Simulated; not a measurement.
`[F][GeH2][C](F)(F)F` + `[OH][GeH3]` → `[F][GeH2][O][GeH3]` + `FC(F)F`  (ligand exchange at a Ge–C bond)

Isolated molecules relaxed with PBE0-D4/def2-TZVP; ΔE leaves out vibrations. CCSD(T)/CBS adds triple-zeta CCSD(T) − MP2 to the extrapolated MP2 energy (def2 sets, frozen cores). This one scheme is used for every species. Functionals use def2-TZVPP. For Ge outer-core shells are correlated without core-valence functions, which leaves a few kJ/mol of doubt a bond. Scalar relativity is left out up to krypton. One conformer a species, not always the lowest.

```tsv
level	ΔE (kJ/mol)
PBE0-D4	-96.1
ωB97X-V	-100.3
PBE	-85.5
PBE0	-95.3
SCS-MP2/def2-TZVPP	-115.0
HF/def2-QZVPP	-128.6
MP2/CBS(def2)	-109.6
CCSD/CBS(def2)	-106.9
```

Question: What does CCSD(T)/CBS give? (Best estimate.)

Answer: Computed: -104.9 kJ/mol. The listed levels differ from it by 8.8, 4.6, 19.4, 9.6, -10.1, -23.7, -4.7, -2.0 kJ/mol.

Largest T1 diagnostic among the species: 0.013.

From PBE to PBE0 (25 % exact exchange), in def2-TZVPP and without D4, ΔE moves by −9.8 kJ/mol. In def2-TZVPP, CCSD(T) changes the Hartree–Fock value by +19.0 kJ/mol (the triples alone add +2.0 kJ/mol) and MP2 changes it by +14.3 kJ/mol.

CCSD(T)/CBS has its own doubt, a few kJ/mol and more with outer-core shells, so smaller differences from it don't rank the levels.

Wall-clock times of runs on species here (5 to 9 atoms): PBE0-D4/def2-TZVPP single point (4 runs), 0.4 to 3.4 s each; CCSD(T)/def2-TZVPP single point (4 runs), 2.5 s to 4.4 min each. They ran on 4 threads of various Arm Neoverse and Intel Xeon processors. The hosts were shared with other jobs. The program was a development build.
